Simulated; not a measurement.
No3+, 99 electrons, occupied as [Xe] 4f14 5d10 5f13 6s1.5 6p6 6d0.5 (fractional occupations, a model configuration).

Calculated with a radial shooting solver on a logarithmic mesh with Libxc functionals: Dirac Kohn-Sham, LDA (Slater exchange, Perdew-Wang correlation), spin-unpolarised, spherical densities, point nucleus; open shells fill j = l - 1/2 first.

Energy parts (hartree):
total: -36791.0841
kinetic: 48486.3945
electron-nucleus: -98107.3341
Hartree: 13394.7934
exchange-correlation: -564.9379

Orbitals (lengths in bohr, moments of r in powers of bohr):
orbital	occ.	eigenvalue (hartree)	<r^4>	small-component weight
1s1/2	2	-5509.650	1.098e-07	1.64e-01
2s1/2	2	-1072.752	0.00001407	3.94e-02
2p1/2	2	-1037.214	7.778e-06	3.96e-02
2p3/2	4	-798.6000	0.00001800	3.18e-02
3s1/2	2	-280.0875	0.0005012	1.37e-02
3p1/2	2	-264.0588	0.0004171	1.37e-02
3p3/2	4	-207.6002	0.0007657	1.14e-02
3d3/2	4	-183.5223	0.0004712	1.13e-02
3d5/2	6	-172.8697	0.0005554	1.07e-02
4s1/2	2	-76.21444	0.009702	5.18e-03
4p1/2	2	-68.81156	0.009635	5.07e-03
4p3/2	4	-53.33864	0.01646	4.18e-03
4d3/2	4	-41.99070	0.01626	3.96e-03
4d5/2	6	-39.28406	0.01868	3.76e-03
4f5/2	6	-24.31439	0.01692	3.42e-03
4f7/2	8	-23.55340	0.01806	3.34e-03
5s1/2	2	-18.57841	0.1542	1.84e-03
5p1/2	2	-15.49399	0.1769	1.73e-03
5p3/2	4	-11.38979	0.3077	1.38e-03
5d3/2	4	-6.96544	0.4625	1.15e-03
5d5/2	6	-6.36389	0.5426	1.08e-03
5f5/2	6	-1.46913	2.727	6.16e-04
5f7/2	7	-1.37730	3.145	5.84e-04
6s1/2	1.5	-3.53178	3.581	4.54e-04
6p1/2	2	-2.59017	5.527	3.69e-04
6p3/2	4	-1.92430	11.29	2.56e-04
6d3/2	0.5	-0.93899	45.20	1.26e-04
6d5/2	0	-0.89140	53.89	1.14e-04
6f5/2	0	-0.34098	958.0	2.67e-05
6f7/2	0	-0.33855	996.0	2.70e-05
7s1/2	0	-0.95445	107.0	8.58e-05
7p1/2	0	-0.73832	191.3	6.66e-05
7p3/2	0	-0.62945	327.5	5.41e-05
7d3/2	0	-0.38938	1243	3.24e-05
7d5/2	0	-0.37854	1394	3.08e-05

The highest occupied level is 6d3/2 at -25.551 eV. The configuration is held as typed, so some empty levels lie below it. Summed over all electrons, <r^2> = 48.40 bohr^2, which gives a Langevin (diamagnetic) susceptibility term of -38.3 x 10^-6 cm^3/mol.

Run time: the calculation behind this took 0.34 s of wall time on one thread (processor not recorded).
